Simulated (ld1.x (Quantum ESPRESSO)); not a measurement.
## uranium (U): PAW pseudisation with LDA (PZ), scalar-relativistic reference atom.

uranium (U), PAW, made with ld1.x (Quantum ESPRESSO) 7.5 (LDA (PZ), scalar-relativistic). Core [Xe] 4f14 5d10, reference 5f3 6s2 6p6 6d1 7s2 7p0. Waves: 6s (bound): rcut 2.15, rcutus 2.45 bohr; 7s (bound): rcut 2.15, rcutus 2.45 bohr; 6p (bound): rcut 2.35, rcutus 3.05 bohr; 7p (bound, empty): rcut 2.35, rcutus 3.05 bohr; 6d (bound): rcut 3.20, rcutus 4.30 bohr; 6d channel at 2.75 Ry: rcut 3.20, rcutus 4.30 bohr; 5f (bound): rcut 1.10, rcutus 1.18 bohr; 5f channel at 4.15 Ry: rcut 1.10, rcutus 1.18 bohr. Local part: all-electron potential smoothed inside 3.35 bohr (lloc = -2). Core correction: a·sin(br)/r model core, default radius (ld1.x builds one for every PAW set, though the input has nlcc=.false.). Augmentation charge: BESSEL, radius 1.25 bohr.

Q: Does the generator finish with these settings?

A: Yes, a potential is produced and its reference levels are reproduced.

Q: Estimate the cutoffs (Ry, on a coarse ladder) from which the occupation-weighted sum of valence levels, in a spherical-Bessel basis at the reference potential, stays within 10 and 1 mRy of its value at 400 Ry.

A: 100 Ry and 160 Ry.

Q: What does a ghost test show?

A: No extra level below or beside the all-electron valence levels (s, p, d, f tested).

Q: Is the overlap operator S = 1 + Σ q|β⟩⟨β| positive definite (Bessel basis up to 400 Ry)?

A: Yes: its lowest eigenvalue is 0.08 (p channel).

Q: Which valence shell sets the plane-wave cutoff?

A: 5f: its level needs 140 Ry to come within 1 mRy, against 15 Ry for 7s.

Its largest configuration-test error is -22 meV (5f3 6s2 6p6 6d1 7s0 7p0). Test run stopped at test 3 of 9 (negative rho).

Run time: the calculation behind this took 2.6 s on one thread (processor not recorded).
